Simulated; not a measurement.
(NaCCH)2 ring (C₄H₂Na₂), 8 atoms. Hardware: 4 threads of Intel Xeon on a shared host.

Correlated methods freeze 6 core orbitals; core or outer-core shells of Na are correlated, in sets that lack core-valence functions.

Question: How many basis functions does each of these runs have, and roughly what does it cost? LDA (SPW92)/def2-TZVP, charge 0 singlet, energy, from earlier orbitals; HSE06-D4/def2-TZVP, charge 0 singlet, energy, from earlier orbitals; r2SCAN-D4/def2-TZVP, charge 1 doublet at the geometry of the charge 0 singlet, energy, from earlier orbitals; PBE0-D4/def2-SVP, charge 1 doublet at the geometry of the charge 0 singlet, energy with a search over starts; HF/6-31G, charge 0 singlet, energy; RPA@PBE/def2-TZVP, charge 0 singlet, energy, from earlier orbitals; PBE0-D4/def2-SVP, charge 0 singlet, energy with a search over starts; PBE0-D4/def2-TZVP, charge 1 doublet, energy, from earlier orbitals; r2SCAN-D4/def2-SVP, charge 0 singlet, relaxation, 6 steps; BLYP-D4/def2-TZVP, charge 0 singlet, energy, from earlier orbitals; r2SCAN-D4/def2-TZVP, charge 0 singlet, energy, from earlier orbitals; PBE0-D4/def2-TZVP, charge 0 triplet at the geometry of the charge 0 singlet, energy.

Answer: Other jobs shared the machine, so times can vary by a factor of up to 3. A dash marks memory too small to be measured apart from the calling script's.

```csv
run,functions,fitting or Cholesky vectors,wall time,peak host memory (GiB)
"HF/6-31G, charge 0 singlet, energy",66,836,1.3 s,–
"LDA (SPW92)/def2-TZVP, charge 0 singlet, energy, from earlier orbitals",200,1362,3.4 s,–
"PBE0-D4/def2-SVP, charge 0 singlet, energy with a search over starts",96,956,4.8 s,–
"BLYP-D4/def2-TZVP, charge 0 singlet, energy, from earlier orbitals",200,1362,5.5 s,–
"HSE06-D4/def2-TZVP, charge 0 singlet, energy, from earlier orbitals",200,1380,7 s,–
"RPA@PBE/def2-TZVP, charge 0 singlet, energy, from earlier orbitals",200,1454,7.5 s,–
"r2SCAN-D4/def2-TZVP, charge 0 singlet, energy, from earlier orbitals",200,1362,9.1 s,–
"r2SCAN-D4/def2-TZVP, charge 1 doublet at the geometry of the charge 0 singlet, energy, from earlier orbitals",200,1362,13 s,–
"PBE0-D4/def2-SVP, charge 1 doublet at the geometry of the charge 0 singlet, energy with a search over starts",96,956,15 s,–
"PBE0-D4/def2-TZVP, charge 1 doublet, energy, from earlier orbitals",200,1380,20 s,0.92
"r2SCAN-D4/def2-SVP, charge 0 singlet, relaxation, 6 steps",96,1098,28 s,–
"PBE0-D4/def2-TZVP, charge 0 triplet at the geometry of the charge 0 singlet, energy",200,1380,34 s,0.93
```
